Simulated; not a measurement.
Q: The table gives one normalised radial function P(r) = r R(r) of Rn36+ in [Ar] 3d10 4s2 4p5.75 4d10 4f4 5s0.25 (r in bohr). Calculated with a radial shooting solver on a logarithmic mesh with Libxc functionals: scalar-relativistic Kohn-Sham, LDA (Slater exchange, Perdew-Wang correlation), spin-unpolarised, spherical densities, point nucleus.

r             P
0.000973  0.0001
0.001257  0.0001
0.001624  0.0003
0.002097  0.0005
0.002731  0.0011
0.003528  0.0022
0.004557  0.0043
0.005886  0.0084
0.007604  0.0163
0.009822  0.0317
0.01269   0.0606
0.01639   0.1138
0.02117   0.2084
0.02735   0.3691
0.03561   0.6358
0.046     1.0179
0.05942   1.5175
0.07676   2.0681
0.09915   2.5186
0.1281    2.6663
0.1654    2.3714
0.2137    1.6979
0.2761    0.9275
0.3566    0.3613
0.4606    0.0921
0.5998    0.0128
0.7748    0.0009
1.001     0.0000
1.293     0.0000
1.67      0.0000

Which n and l does it have? It may be an empty orbital.

A: n = 3, l = 2: the number of nodes gives n - l - 1 = 0, the rise at small r (about r^(l+1), flatter next to the nucleus through relativity) gives l, and the extent must fit the shell. The curve is that of 3d. 3d: eigenvalue -4281.1 eV, 0 radial nodes, <r> = 0.150 bohr, 90 % of the charge inside 0.231 bohr.

Run time: the calculation behind this took 0.17 s of wall time on one thread (processor not recorded).
